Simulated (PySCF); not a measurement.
## CHAlN, SMILES `N#[C][AlH-]` (charge -1, multiplicity 1)

The numbers are results of B3LYP-D3(BJ)/def2-TZVPD (PySCF), not measurements.

```
Property                              Result
------------  ------------------------------
HOMO                                -0.24 eV
total energy                     -9142.27 eV
cost          around 12 core-seconds (rough)
```

```xyz
4

N      1.8963    -0.5139     0.7335
C      0.8412    -0.0646     0.5428
Al    -0.9218     0.9963     0.2113
H     -1.8157    -0.4179     0.1256
```
Charge -1, spin multiplicity 1.
